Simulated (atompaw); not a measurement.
## Before and after: PAW (atompaw) potential for francium

```json
{
 "Element": "francium",
 "Generator": "atompaw 4.2.0.5",
 "Type": "PAW",
 "Functional": "PBE",
 "Relativity": "scalar-relativistic",
 "Frozen core": "[Xe] 4f14 5d10",
 "Valence charge": "9",
 "Reference configuration": "6s2 6p6 7s1 7p0",
 "Partial waves": "6s (bound): rc 1.95 bohr; 7s (bound): rc 3.00 bohr; 6p (bound): rc 3.00 bohr; 7p (bound, empty): rc 3.00 bohr; 6d channel at 0.1 Ry: rc 3.00 bohr; 6d channel at 1.25 Ry: rc 3.00 bohr",
 "Local potential": "bessel scheme, radius 3.00 bohr",
 "Core correction": "smooth core density matched at 1.55 bohr",
 "Augmentation charge": "besselshape compensation charge, radius 2.75 bohr; PAW radius 3.00 bohr; waves and projectors: custom rrkj gramschmidtortho"
}
```

All-electron outer shells of the reference configuration (PBE, scalar-relativistic, ld1.x):

```tsv
shell	level (eV)	outermost node (bohr)	outermost maximum (bohr)
5d	-57.62	0.47	0.90
6s	-28.45	0.88	1.58
6p	-12.21	1.01	1.93
7s	-2.17	2.12	4.58
7p	-0.61	2.81	7.00
```

Change: local potential bessel scheme, radius 1.36 bohr.

Cutoffs: the cutoffs (Ry, on a coarse ladder) from which the occupation-weighted sum of valence levels, in a spherical-Bessel basis at the reference potential, stays within 10 and 1 mRy of its value at 400 Ry; they do not see the model core or the augmentation charge, which bear on the density cutoff.

Problem. What does the change do?

Solution. The potential gets softer (8 Ry and 18 Ry → 8 Ry and 15 Ry); a bound ghost appears in s, which as a rule spoils a file; the range in which the s phases agree narrows (upper end 4.2 → 0.9). A state that the projectors do not describe sees the local part alone, so a deeper or shallower local part can create or remove a ghost.

| quantity | base | changed |
| --- | --- | --- |
| cutoff, loose | 8 Ry | 8 Ry |
| cutoff, tight | 18 Ry | 15 Ry |
| bound ghosts | none | s |
| s: phases at 3.00 bohr within 0.05 rad from the reference energy up to (Ry; the scan ends near 5) | 4.2 | 0.9 |
| p: phases at 3.00 bohr within 0.05 rad from the reference energy up to (Ry; the scan ends near 5) | 1.9 | 1.8 |
| d: phases at 3.00 bohr within 0.05 rad from the reference energy up to (Ry; the scan ends near 5) | 4.5 | 3.5 |
| lowest overlap eigenvalue by channel | s 0.08, p 0.25, d 0.69 | s 0.04, p 0.11, d 0.69 |

 A true bound ghost makes a file unfit for plane-wave use even where its test errors are small: the radial tests pick states by their node count and pass the ghost by. The cutoffs see the waves, projectors and local potential, not the compensation charge or the core.

Of two timed runs behind this, the shorter took 2.2 min of wall time and the longer 2.3 min, on one thread (processor not recorded).
